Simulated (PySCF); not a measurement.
All values below come from ωB97X-D3(BJ)/def2-TZVP // PBE0-D3(BJ)/def2-SVP in PySCF. All species are isolated molecules in the gas phase. One relaxed conformer stands for a flexible species; it need not be the lowest. Delta-SCF ions had no search for a lower state. Excitations are Tamm–Dancoff values on a coarser integration grid. The basis has no diffuse functions, so Rydberg states are missing or too high.

Reference species (SMILES): `N#C[SiH2][Si]([SiH3])([SiH3])[SiH3]` (neutral, multiplicity 1).

- HOMO–LUMO gap = 11.51 eV
- HOMO = -10.53 eV
- vertical ionisation energy (Delta-SCF) = 10.10 eV
- T1 excitation (TDA) = 5.73 eV

Changed species: `[SiH3][Si]([SiH3])([SiH3])[SiH2]Br` (Si–Si–Si–Br torsion 59°) (one H of a SiH3 unit replaced by bromo; the reference has one H of a SiH3 unit replaced by cyano).

What does the change do to the HOMO–LUMO gap, HOMO, vertical ionisation energy (Delta-SCF) and T1 excitation (TDA)?

the HOMO–LUMO gap falls by 0.60 eV, to 10.91 eV; the HOMO goes up by 0.51 eV, to -10.02 eV; the vertical ionisation energy (Delta-SCF) decreases by 0.41 eV, to 9.69 eV; the T1 excitation (TDA) falls by 0.33 eV, to 5.40 eV.
